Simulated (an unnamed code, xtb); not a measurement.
One start relaxed at several levels (xtb for GFN2-xTB, else the unnamed code in def2-SVP; the unnamed code runs restricted): Al(Et)3, reference geometry (rough xTB geometry).

```xyz
22

Al     0.0113     0.2848     0.2507
C     -0.9652     0.7804    -1.4385
C     -1.5073    -0.3898    -2.2744
H     -0.2838     1.3734    -2.0693
H     -1.7959     1.4669    -1.2165
H     -2.2765    -0.9294    -1.7242
H     -0.7113    -1.0934    -2.5139
H     -1.9448    -0.0406    -3.2108
C      0.2289    -1.5917     0.9471
C     -0.9722    -2.5349     0.7696
H      0.4562    -1.5135     2.0233
H      1.1122    -2.0837     0.5133
H     -1.1707    -2.7135    -0.2853
H     -1.8711    -2.1044     1.2096
H     -0.7903    -3.4996     1.2452
C      0.8838     1.7774     1.2764
C      2.3254     2.0807     0.8282
H      0.9039     1.5613     2.3555
H      0.2994     2.7048     1.1777
H      2.3489     2.3628    -0.2234
H      2.9603     1.2045     0.9518
H      2.7587     2.8974     1.4077
```
Charge 0, spin multiplicity 1.

Bonds are judged by distance (1.2 times the sum of covalent radii, 1.32 for bridging hydrogen, 1.5 where pieces are held stiffly; atoms across a flat four-ring of two O, N, S or halogen bridges, and doubly bridged s-block atoms, are not joined).

```tsv
level	first stationary point	lowering from it (kcal/mol)	final structure	point group	Al–C bonds (Å)	C–C bonds (Å)	C–H bonds (Å)	lowest mode (cm⁻¹)	rough cost (core-s, shared machine)
GFN2-xTB	not proven a minimum (small imaginary modes left: 10i cm⁻¹)	0.0	same bonds, trigonal planar	C1	2.010 to 2.014	1.536 to 1.538	1.088 to 1.102	10i	-
PBE	minimum	0.0	same bonds, trigonal planar	C1	1.989	1.537 to 1.538	1.110 to 1.117	29	600
PBE0	minimum	0.0	same bonds, trigonal planar	C1	[?]	[?]	[?]	30	1000
```

Estimate the withheld PBE0 entries.


- PBE0, Al–C bonds (Å): 1.976 to 1.977
- PBE0, C–C bonds (Å): 1.528 to 1.529
- PBE0, C–H bonds (Å): 1.102 to 1.109

GFN2-xTB: Another start of this set ends 0.18 kcal/mol lower at this level (trigonal planar; that end against this one: another conformation, C–Al–C–C torsions 4/24/68/110/158/178° against 6/16/35/145/164/174°; C1).
